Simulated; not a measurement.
C$_{2}$H, charge +1, singlet, geometry from GFN2-xTB (a state made from the parent by changing its charge); HF/def2-TZVP.

The input:
Input:
```yaml
crystal:
  periodic: [false, false, false]
  atoms:
    - {symbol: C, position_ang: [-0.00000000, -0.00000000, -0.71786075]}
    - {symbol: C, position_ang: [0.00000000, 0.00000000, 0.45571621]}
    - {symbol: H, position_ang: [0.00000000, 0.00000000, 1.57286727]}
basis:
  gaussian:
    orbitals: def2-TZVP
    nuclear_model: gaussian
hamiltonian:
  xc: hf
total_charge: 1
```

Output, abridged:

```
Functional definition: HF
510 factors; their error is unknown
mean field evaluation 1: about -2054.6334 eV, gradient 3.8e1 eV
mean field evaluation 2: about -2056.2259 eV, gradient 2.8e1 eV
mean field evaluation 4: about -2058.2705 eV, gradient 2.1e0 eV
mean field evaluation 8: about -2058.3176 eV, gradient 2.4e-2 eV
mean field evaluation 16: about -2058.4760 eV, gradient 3.3e0 eV
mean field evaluation 32: about -2059.4085 eV, gradient 3.8e-5 eV
mean field evaluation 64: about -2058.4054 eV, gradient 1.4e-1 eV
mean field evaluation 96: about -2058.3767 eV, gradient 8.4e-3 eV
mean field -2059.40848428 eV, -75.6818658801 hartree, gradient 1.0e-6 eV, S^2 0.000000; 3 other end points of the search recorded, 0 dependent functions left out
reference -2059.40848428 eV, -75.6818658801 hartree; 6, 6 occupied and 62, 62 virtual orbitals, 510 factors
Total energy: -2059.40848428 eV, -75.6818658801 hartree
```
